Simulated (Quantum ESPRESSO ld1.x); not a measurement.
Am XIX, 77 electrons, occupied as [Xe] 4f14 5d9. Calculated with ld1.x of Quantum ESPRESSO 7.5: scalar-relativistic Kohn-Sham, LDA (Slater exchange, VWN5 correlation), spin-polarised, spherical densities, point nucleus; open shells are filled with parallel spins first.

Normalised radial functions P(r) = r R(r), r in bohr:

r         5p down  5d down  6s down
0.001885   0.0176   0.0002   0.1393
0.00216    0.0218   0.0003   0.1482
0.002494   0.0272   0.0004   0.1573
0.00288    0.0341   0.0006   0.1655
0.0033     0.0420   0.0008   0.1723
0.003811   0.0522   0.0012   0.1777
0.004401   0.0648   0.0017   0.1806
0.005042   0.0793   0.0024   0.1805
0.005823   0.0976   0.0035   0.1764
0.006672   0.1183   0.0050   0.1680
0.007705   0.1442   0.0072   0.1532
0.008898   0.1743   0.0103   0.1315
0.01019    0.2067   0.0146   0.1040
0.01177    0.2450   0.0208   0.0669
0.0136     0.2865   0.0295   0.0219
0.01558    0.3272   0.0408  -0.0271
0.01799    0.3694   0.0570  -0.0838
0.02078    0.4067   0.0788  -0.1420
0.0238     0.4328   0.1058  -0.1937
0.02749    0.4443   0.1424  -0.2385
0.0315     0.4331   0.1856  -0.2643
0.03637    0.3903   0.2410  -0.2662
0.04201    0.3092   0.3054  -0.2345
0.04813    0.1944   0.3722  -0.1701
0.05558    0.0349   0.4438  -0.0666
0.06419   -0.1522   0.5075   0.0634
0.07354   -0.3341   0.5487   0.1929
0.08493   -0.5005   0.5572   0.3098
0.09731   -0.5969   0.5170   0.3718
0.1124    -0.5970   0.4101   0.3572
0.1298    -0.4657   0.2315   0.2449
0.1487    -0.2211   0.0049   0.0582
0.1717     0.1292  -0.2699  -0.1842
0.1983     0.4968  -0.5339  -0.4029
0.2272     0.7664  -0.7186  -0.5141
0.2624     0.8719  -0.7876  -0.4701
0.303      0.7296  -0.6849  -0.2456
0.3472     0.3700  -0.4235   0.0852
0.401     -0.1740  -0.0079   0.4528
0.4594    -0.7221   0.4473   0.6911
0.5305    -1.1954   0.8989   0.7153
0.6127    -1.4472   1.2237   0.4623
0.702     -1.4465   1.3562   0.0211
0.8107    -1.2358   1.3010  -0.5220
0.9362    -0.9075   1.0869  -0.9688
1.073     -0.5887   0.8086  -1.1786
1.239     -0.3172   0.5134  -1.1374
1.431     -0.1426   0.2779  -0.8922
1.639     -0.0556   0.1322  -0.5909
1.893     -0.0164   0.0495  -0.3126
2.169     -0.0041   0.0158  -0.1398
2.505     -0.0007   0.0037  -0.0470
2.893     -0.0001   0.0006  -0.0120
3.314     0.0000   0.0001  -0.0025
3.827     0.0000   0.0000  -0.0003

5p down: eigenvalue -573.38 eV, 3 radial nodes at r = 0.0572, 0.163, 0.384 bohr, <r> = 0.684 bohr, 90 % of the charge inside 0.965 bohr. 5d down: eigenvalue -444.32 eV, 2 radial nodes at r = 0.149, 0.402 bohr, <r> = 0.766 bohr, 90 % of the charge inside 1.09 bohr. 6s down (empty): eigenvalue -342.11 eV, 5 radial nodes at r = 0.0145, 0.0600, 0.154, 0.336, 0.706 bohr, <r> = 1.13 bohr, 90 % of the charge inside 1.56 bohr.

Run time: the calculation behind this took 1 s of wall time on one thread (processor not recorded).
